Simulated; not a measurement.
Born–Oppenheimer molecular dynamics of CH₅AlCl₂ (9 atoms, charge 0, multiplicity 1). It starts at the highest image of a converged band. Of that band: Neighbouring images differ by up to 2.2 eV, so the band resolves the path poorly. A vibrational analysis at the climbing image gives one clearly imaginary mode, 1841i cm⁻¹: a first-order saddle point.

Level of theory: RHF/def2-SVP.

```json
{
  "ensemble": "NVE (velocity Verlet)",
  "time step": "0.5 fs",
  "steps asked": "200",
  "starting velocities drawn for": "300 K",
  "seed": "10021"
}
```

Frames 0.5 fs apart, positions in Å.

Velocities at 80 fs (Å/ps):

```
Al 1.10 6.86 -4.74
C 0.38 1.51 1.85
H 15.16 2.03 16.07
H -25.16 12.25 21.25
H -13.23 17.05 -39.40
Cl -2.94 -0.48 2.71
Cl 2.32 -0.63 2.02
H 0.52 -105.98 -18.23
H 10.63 -88.11 -40.91
```

```xyz
9
Properties=species:S:1:pos:R:3 time_fs=80 energy_less_start_eV=-1.177 T=1602
Al -0.057 0.486 0.407
C -0.056 0.229 2.288
H -1.079 0.237 2.592
H 0.192 -0.858 2.118
H 0.582 0.803 2.940
Cl 1.622 -0.059 -0.863
Cl -1.760 -0.001 -0.850
H 0.393 -8.639 -0.812
H 0.396 -9.208 -1.238
9
Properties=species:S:1:pos:R:3 time_fs=80.5 energy_less_start_eV=-1.183 T=1607
Al -0.057 0.490 0.405
C -0.056 0.229 2.289
H -1.073 0.238 2.600
H 0.180 -0.851 2.130
H 0.576 0.811 2.921
Cl 1.620 -0.060 -0.862
Cl -1.759 -0.002 -0.849
H 0.394 -8.691 -0.820
H 0.401 -9.254 -1.259
9
Properties=species:S:1:pos:R:3 time_fs=81 energy_less_start_eV=-1.194 T=1620
Al -0.056 0.493 0.402
C -0.056 0.230 2.289
H -1.069 0.240 2.611
H 0.169 -0.843 2.144
H 0.571 0.819 2.903
Cl 1.619 -0.060 -0.860
Cl -1.758 -0.002 -0.848
H 0.394 -8.740 -0.826
H 0.406 -9.302 -1.283
9
Properties=species:S:1:pos:R:3 time_fs=81.5 energy_less_start_eV=-1.204 T=1630
Al -0.056 0.496 0.399
C -0.056 0.230 2.289
H -1.067 0.242 2.623
H 0.160 -0.834 2.160
H 0.569 0.827 2.887
Cl 1.617 -0.060 -0.859
Cl -1.757 -0.002 -0.847
H 0.394 -8.787 -0.831
H 0.412 -9.352 -1.308
9
Properties=species:S:1:pos:R:3 time_fs=82 energy_less_start_eV=-1.209 T=1636
Al -0.055 0.499 0.396
C -0.056 0.231 2.289
H -1.067 0.245 2.636
H 0.152 -0.825 2.178
H 0.570 0.836 2.873
Cl 1.616 -0.060 -0.857
Cl -1.756 -0.002 -0.845
H 0.394 -8.833 -0.835
H 0.417 -9.402 -1.334
9
Properties=species:S:1:pos:R:3 time_fs=82.5 energy_less_start_eV=-1.211 T=1639
Al -0.054 0.502 0.393
C -0.057 0.231 2.288
H -1.069 0.249 2.650
H 0.147 -0.817 2.198
H 0.573 0.845 2.863
Cl 1.614 -0.060 -0.856
Cl -1.754 -0.002 -0.844
H 0.394 -8.880 -0.839
H 0.422 -9.452 -1.359
9
Properties=species:S:1:pos:R:3 time_fs=83 energy_less_start_eV=-1.218 T=1647
Al -0.054 0.505 0.389
C -0.057 0.232 2.288
H -1.073 0.254 2.665
H 0.144 -0.811 2.219
H 0.580 0.855 2.855
Cl 1.612 -0.060 -0.854
Cl -1.753 -0.003 -0.843
H 0.395 -8.929 -0.845
H 0.428 -9.501 -1.382
9
Properties=species:S:1:pos:R:3 time_fs=83.5 energy_less_start_eV=-1.235 T=1666
Al -0.053 0.507 0.386
C -0.059 0.232 2.287
H -1.077 0.260 2.681
H 0.143 -0.808 2.241
H 0.589 0.865 2.849
Cl 1.611 -0.060 -0.853
Cl -1.752 -0.003 -0.841
H 0.395 -8.980 -0.854
H 0.433 -9.546 -1.403
9
Properties=species:S:1:pos:R:3 time_fs=84 energy_less_start_eV=-1.264 T=1697
Al -0.053 0.510 0.382
C -0.060 0.233 2.285
H -1.081 0.267 2.697
H 0.146 -0.808 2.265
H 0.599 0.875 2.845
Cl 1.609 -0.060 -0.851
Cl -1.750 -0.003 -0.840
H 0.396 -9.034 -0.865
H 0.438 -9.590 -1.422
9
Properties=species:S:1:pos:R:3 time_fs=84.5 energy_less_start_eV=-1.299 T=1736
Al -0.052 0.512 0.378
C -0.062 0.234 2.284
H -1.085 0.275 2.713
H 0.150 -0.811 2.290
H 0.611 0.884 2.842
Cl 1.608 -0.060 -0.849
Cl -1.749 -0.002 -0.839
H 0.396 -9.090 -0.878
H 0.443 -9.631 -1.438
9
Properties=species:S:1:pos:R:3 time_fs=85 energy_less_start_eV=-1.332 T=1771
Al -0.052 0.514 0.374
C -0.064 0.236 2.283
H -1.087 0.283 2.728
H 0.158 -0.816 2.316
H 0.624 0.891 2.840
Cl 1.606 -0.060 -0.847
Cl -1.748 -0.002 -0.837
H 0.397 -9.148 -0.893
H 0.447 -9.670 -1.453
9
Properties=species:S:1:pos:R:3 time_fs=85.5 energy_less_start_eV=-1.352 T=1793
Al -0.051 0.517 0.370
C -0.067 0.238 2.281
H -1.087 0.293 2.742
H 0.167 -0.822 2.342
H 0.636 0.898 2.838
Cl 1.605 -0.059 -0.846
Cl -1.746 -0.002 -0.836
H 0.398 -9.207 -0.909
H 0.452 -9.707 -1.466
```

Of the whole run (100 fs, mean temperature of the second half 1755 K): The conserved energy stayed within 0.21 meV per atom of its start (net change -0.052 meV per atom), so the integration is sound. The kinetic energy rose, since the run started high on the potential surface and went downhill. It ends in pieces (CH3AlCl2 + H2), so much of that is their flight and rotation, not heat. A run of 0.1 ps of so small a system gives no equilibrium averages. The orbitals stay closed-shell, which can raise the energy where a bond breaks towards radicals; this wasn't checked here.

Run time: 4.2 min on 1 thread of Arm Neoverse V2, with other jobs on the host, peak memory 0.17 GiB.
